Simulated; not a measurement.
Reactions of `CBBO`.

Program: an electronic-structure code. Geometries: PBE0-D4/def2-TZVP. ΔE: electronic, gas phase. CCSD(T)/CBS is the MP2 limit (def2-TZVPP, def2-QZVPP) plus CCSD(T) − MP2 in def2-TZVPP, frozen cores. This one scheme is used for every species. DFT in def2-TZVPP. Elements past krypton have def2 core potentials. For I outer-core shells are correlated without core-valence functions, which leaves a few kJ/mol of doubt a bond. Each species was taken in one conformer, which may not be the lowest. Close contacts that the SMILES don't draw, and that count in the energies: H···B 1.32 Å in `CB[BH][AlH][NH2]`.

```json
{"reaction": "`CBBO` + H–F → `CBBF` + H₂O", "revPBE-D4 (kcal/mol)": "-0.4", "CCSD(T)/CBS(def2) (kcal/mol)": "-1.1"}
{"reaction": "`CBBO` + `[NH2][AlH2]` → `CB[BH][AlH][NH2]` + H₂O", "revPBE-D4 (kcal/mol)": "14.0", "CCSD(T)/CBS(def2) (kcal/mol)": "17.3"}
{"reaction": "`CBBO` + H₂S → `OBBS` + CH₄", "revPBE-D4 (kcal/mol)": "-26.9", "CCSD(T)/CBS(def2) (kcal/mol)": "-25.9"}
{"reaction": "`CBBO` + `[SiH3]N[SiH3]` → `CBN([SiH3])[SiH3]` + `BO`", "revPBE-D4 (kcal/mol)": "-34.3", "CCSD(T)/CBS(def2) (kcal/mol)": "-36.0"}
{"reaction": "`CBBO` + `O[SiH2][SiH3]` → `CBO[SiH2][SiH3]` + `BO`", "revPBE-D4 (kcal/mol)": "-38.4", "CCSD(T)/CBS(def2) (kcal/mol)": "-41.3"}
{"reaction": "`CBBO` + HI → `CBI` + `BO`", "revPBE-D4 (kcal/mol)": "-24.6", "CCSD(T)/CBS(def2) (kcal/mol)": "-27.1"}
{"reaction": "`CBBO` + CH₃OH → `CBBOC` + H₂O", "revPBE-D4 (kcal/mol)": "-2.2", "CCSD(T)/CBS(def2) (kcal/mol)": "-2.7"}
```

Largest T1 diagnostic: 0.016, for `OBBS`.

Wall-clock times of runs on species here (2 to 15 atoms): revPBE-D4/def2-TZVPP single point (18 runs), 0.15 to 8.6 s each on 2 to 4 threads, plus one NVIDIA H100 GPU for one of the runs; PBE0-D4/def2-TZVP vibrational analysis (18 runs), 0.8 s to 4.1 min each on 2 to 4 threads, plus one NVIDIA H100 GPU for one of the runs. They ran on various AMD EPYC and Arm Neoverse processors (where recorded). Some hosts and some GPUs were shared with other jobs. The program was a development build.
